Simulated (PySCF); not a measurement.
Species: CoI(CO)4, C₄CoIO₄ (singlet state).
Bonds: Co1–I2, Co1–C3, Co1–C5, Co1–C7, Co1–C9, C3–O4, C5–O6, C7–O8, C9–O10.

Level of theory: PBE0-D3(BJ)/def2-SVP geometry optimisation, gas phase, def2 core potentials past Kr (PySCF 2.14.0).

List the bond lengths and angles at this level.

```
                  bond  length (Å)
                Co1–I2       2.597
                Co1–C3       1.757
Co1–C5, Co1–C7, Co1–C9       1.810
C3–O4 and 3 like bonds       1.137
```

Bonds in one row agree within 0.01 Å and their mean is given. A selection of angles:
```
    angle  degrees
I2–Co1–C3    179.7
I2–Co1–C5     85.5
C3–Co1–C5     94.2
C3–Co1–C7     94.7
C5–Co1–C7    120.1
Co1–C3–O4    179.6
```

Co1 (cobalt bonded to 4 C and I) is trigonal bipyramidal (τ5 = (β − α)/60° = 0.99 from the two widest angles, 179.7° and 120.1° (0 for a square pyramid, 1 for a trigonal bipyramid)). The 4 C–Co bonds span 1.757 Å (Co1–C3) to 1.811 Å (Co1–C9), a spread of 0.054 Å. All 4 C–O bonds measure 1.136 to 1.137 Å.

PBE0-D3(BJ)/def2-SVP frequencies: not computed here.

Time: 3.4 min; peak memory 0.78 GiB. Hardware: one thread, Arm Neoverse V1 (aarch64), on a shared host. These figures are those of the optimisation.
